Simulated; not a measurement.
Values are calculated unless marked as measured or tabulated.
Species: Pd II. Configuration: [Kr] 4d9. Code: a radial shooting solver on a logarithmic mesh with Libxc functionals. Model: scalar-relativistic Kohn-Sham, LDA (Slater exchange, Perdew-Wang correlation), spin-polarised, spherical densities, finite nucleus; open shells are filled with parallel spins first (spin-orbit coupling, left out, can overturn this in heavy ions); Fermi nuclear charge, rms radius 4.5318 fm.

Radial electron density D(r) = 4 pi r^2 rho(r):

| r (bohr) | D(r) (e/bohr) | spin D(r) |
|---|---|---|
| 0.004621 | 14.71 | -0.0000716 |
| 0.005294 | 17.86 | -0.0000868 |
| 0.006114 | 21.73 | -0.000105 |
| 0.007061 | 26.13 | -0.000126 |
| 0.008154 | 31.00 | -0.000149 |
| 0.009417 | 36.23 | -0.000174 |
| 0.01088 | 41.61 | -0.000199 |
| 0.01256 | 46.84 | -0.000224 |
| 0.01451 | 51.57 | -0.000247 |
| 0.01675 | 55.37 | -0.000267 |
| 0.01935 | 57.85 | -0.000282 |
| 0.02234 | 58.73 | -0.000289 |
| 0.0258 | 57.97 | -0.000283 |
| 0.0298 | 55.88 | -0.000245 |
| 0.03442 | 53.19 | -0.000135 |
| 0.03975 | 50.96 | 0.000141 |
| 0.0459 | 50.38 | 0.000774 |
| 0.05301 | 52.38 | 0.00212 |
| 0.06122 | 57.12 | 0.00479 |
| 0.07071 | 63.67 | 0.00975 |
| 0.08166 | 70.03 | 0.0184 |
| 0.09431 | 73.71 | 0.0322 |
| 0.108 | 72.99 | 0.0516 |
| 0.1248 | 67.57 | 0.0794 |
| 0.1441 | 59.34 | 0.114 |
| 0.1664 | 51.97 | 0.150 |
| 0.1922 | 48.88 | 0.181 |
| 0.222 | 51.05 | 0.196 |
| 0.2563 | 55.94 | 0.184 |
| 0.2961 | 58.78 | 0.142 |
| 0.3419 | 55.61 | 0.0785 |
| 0.3949 | 45.99 | 0.0187 |
| 0.456 | 33.32 | -0.00218 |
| 0.5267 | 22.49 | 0.0480 |
| 0.6082 | 16.69 | 0.181 |
| 0.7024 | 15.69 | 0.377 |
| 0.8112 | 16.79 | 0.585 |
| 0.9369 | 17.15 | 0.741 |
| 1.082 | 15.54 | 0.799 |
| 1.25 | 12.41 | 0.754 |
| 1.443 | 8.901 | 0.633 |
| 1.667 | 5.863 | 0.477 |
| 1.925 | 3.616 | 0.324 |
| 2.205 | 2.172 | 0.204 |
| 2.547 | 1.189 | 0.111 |
| 2.941 | 0.5990 | 0.0532 |
| 3.397 | 0.2705 | 0.0217 |
| 3.923 | 0.1065 | 0.00731 |
| 4.53 | 0.03552 | 0.00194 |
| 5.232 | 0.009747 | 0.000370 |
| 6.042 | 0.002134 | 0.0000407 |
| 6.978 | 0.0003605 | -9.51e-07 |

D(r) has 4 maxima, at r = 0.0223, 0.0989, 0.298, 0.900 bohr, and minima at 0.0445, 0.194, 0.680 bohr, inside which lie 2.02, 11.14, 29.09 electrons.

Timing: the calculation behind this needed 0.27 s of wall time on one thread (processor not recorded).
